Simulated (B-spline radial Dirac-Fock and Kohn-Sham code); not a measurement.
Magnetic form factor of the 3d shell of U⁶⁸⁺

System: U⁶⁸⁺, configuration [Ar] 3d6.

Input of the calculation (task.json; shells as n, l, electrons):

```json
{"items": [{
  "Z": 92,
  "q": 68,
  "cfg": [[1, 0, 2], [2, 0, 2], [2, 1, 6], [3, 0, 2], [3, 1, 6], [3, 2, 6]],
  "A": 238,
  "rrms": 5.8571,
  "do": ["scatter"],
  "s": [0.0, 0.05, 0.1, 0.15, 0.2, 0.25, 0.3, 0.35, 0.4, 0.45, 0.5, 0.6, 0.7, 0.8, 0.9, 1.0, 1.1, 1.2, 1.4, 1.6, 1.8, 2.0, 2.5, 3.0, 3.5, 4.0, 5.0, 6.0],
  "pz": [0, 0.1, 0.2, 0.3, 0.4, 0.5, 0.6, 0.8, 1.0, 1.2, 1.4, 1.6, 1.8, 2.0, 2.5, 3.0, 4.0, 5.0, 7.0, 10.0, 15.0, 20.0, 30.0, 40.0, 60.0, 100.0],
  "hv_scatter": [1000, 2000, 8047.8, 10000, 20000, 30000, 50000, 100000]
}]}
```

Run with: `python xray_run.py task.json out`

Calculated with a B-spline atomic structure program, using relativistic Hartree-Fock (Dirac-Fock) wave functions, averaged over the configuration. ⟨j_K⟩ is the integral of the 3d radial density with the spherical Bessel function j_K(4πsr), s = sin θ/λ.

```csv
s (Å⁻¹),⟨j0⟩,⟨j2⟩,⟨j4⟩
0,1.0000,0.0000,0.0000
0.05,0.9996,0.0001,0.0000
0.1,0.9985,0.0006,0.0000
0.15,0.9967,0.0013,0.0000
0.2,0.9942,0.0023,0.0000
0.25,0.9910,0.0036,0.0000
0.3,0.9870,0.0052,0.0000
0.35,0.9824,0.0070,0.0000
0.4,0.9770,0.0091,0.0000
0.45,0.9710,0.0115,0.0001
0.5,0.9644,0.0141,0.0001
0.6,0.9491,0.0201,0.0002
0.7,0.9313,0.0270,0.0003
0.8,0.9113,0.0348,0.0005
0.9,0.8891,0.0433,0.0008
1,0.8649,0.0524,0.0012
1.1,0.8389,0.0620,0.0017
1.2,0.8114,0.0721,0.0024
1.4,0.7523,0.0931,0.0043
1.6,0.6894,0.1145,0.0069
```

Radial moments of the shell: ⟨r²⟩ = 0.01970, ⟨r⁴⟩ = 0.0006512, ⟨r⁶⟩ = 3.247e-05 in powers of bohr.
